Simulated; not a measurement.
Reactions of C₂H₄Zn, SMILES `C=[CH][ZnH]`.

Isolated molecules relaxed with PBE0-D4/def2-TZVP; ΔE leaves out vibrations. CCSD(T)/CBS is the MP2 limit (def2-TZVPP, def2-QZVPP) plus CCSD(T) − MP2 in def2-TZVPP, frozen cores. This one scheme is used for every species, atoms too. Functionals use def2-TZVPP. B3LYP here is the variant with VWN-RPA as its local correlation; programs differ in this. Open shells (•) are unrestricted, without spin–orbit coupling. Spin–orbit coupling would lower the free atoms: a little for C. Bonds to Br, Zn are less sure, by a few kJ/mol each and by 10 to 20 or more in all where they break to atoms, as the def2 sets lack core-valence functions. Scalar relativity is left out up to krypton. Each species was taken in one conformer, which may not be the lowest.

```
                                                         reaction  PBE0-D4 (eV)  MP2/CBS(def2) (eV)  B3LYP-D4 (eV)
                 `C=[CH][ZnH]` + `NCF` → `FC[NH][ZnH]` + ethylene         -0.31               -0.39          -0.36
                         `C=[CH][ZnH]` + HCl → `C=CCl` + `[ZnH2]`          0.37                0.50           0.37
       `C=[CH][ZnH]` + `C[SiH2]N` → `C[SiH2][NH][ZnH]` + ethylene         -0.53               -0.61          -0.56
                          `C=[CH][ZnH]` → 2 C• + 4 H• + Zn (atom)         24.06               24.22          23.86
                     `C=[CH][ZnH]` + HBr → `[ZnH][Br]` + ethylene         -1.80               -1.82          -1.79
        `C=[CH][ZnH]` + `C[SiH2]O` → `C[SiH2][O][ZnH]` + ethylene         -0.87               -0.97          -0.95
                        `C=[CH][ZnH]` + `BN` → `BNC=C` + `[ZnH2]`          0.15                0.32           0.16
                `C=[CH][ZnH]` + `CSC` → `CS[CH2][ZnH]` + ethylene          0.05                0.02           0.05
`C=[CH][ZnH]` + `[SiH3]C1C=N1` → `[SiH3]C1N=[C]1[ZnH]` + ethylene         -0.43               -0.44          -0.44
```

Problem. Give the CCSD(T)/CBS values in the same order. (An estimate is asked.)

Solution. The program gave: -0.38, 0.47, -0.61, 23.88, -1.84, -0.98, 0.28, 0.02, -0.44 eV.

Largest T1 diagnostic: 0.017, for Zn (atom).

Wall times of runs on species here (2 to 11 atoms): PBE0-D4/def2-TZVPP single point (19 runs), 0.2 to 5.5 s each on 2 to 4 threads; CCSD(T)/def2-QZVPP single point (6 runs), 0.95 to 41 s each on 2 to 4 threads, plus one NVIDIA H100 GPU for 2 of the runs; MP2/def2-QZVPP single point (5 runs), 6 to 19 s each on 2 to 4 threads; PBE0-D4/def2-TZVP vibrational analysis (16 runs), 1.5 s to 2.6 min each on 2 to 4 threads, plus one NVIDIA H100 GPU for one of the runs. They ran on various AMD EPYC, Arm Neoverse and Intel Xeon processors (where recorded). Some hosts and some GPUs were shared, so the times are rough. The program was a development build.
